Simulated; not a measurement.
Problem. These are the eigenvalues of the occupied orbitals of an atom or ion with whole-number occupations (Ry). Method: Dirac Kohn-Sham, PBE, spin-unpolarised, spherical densities, point nucleus; computed with a radial shooting solver on a logarithmic mesh with Libxc functionals.

1s1/2: -12203.30
2s1/2: -2420.300
2p1/2: -2341.328
2p3/2: -1753.606
3s1/2: -642.5556
3p1/2: -607.2986
3p3/2: -466.9232
3d3/2: -415.6135
3d5/2: -390.1304
4s1/2: -182.1993
4p1/2: -165.8116
4p3/2: -126.7143
4d3/2: -102.1912
4d5/2: -95.55521
4f5/2: -63.27331
4f7/2: -61.36881
5s1/2: -49.34327
5p1/2: -42.38152
5p3/2: -31.70097
5d3/2: -21.83398
5d5/2: -20.28091
6s1/2: -13.17857
6p1/2: -10.85618
5f5/2: -8.97780
6p3/2: -8.75571
5f7/2: -8.69078

Which element is it, and in what charge state? The configuration may be excited. Open shells, if any, are shared by 2j + 1.

Solution. Z = 106, seaborgium, charge +7: Sg7+ in [Rn] 5f13. The list shows which subshells hold electrons but not how many an open one holds; the 1s level, -6101.6 hartree, gives Z - s = 110.5 by -(Z - s)^2/2, which with screening and relativity narrows Z to a few neighbours, and the depths of the outer levels then fix element, charge and occupations together.

Time and hardware: the calculation behind this took 0.28 s of wall time on one thread (processor not recorded).
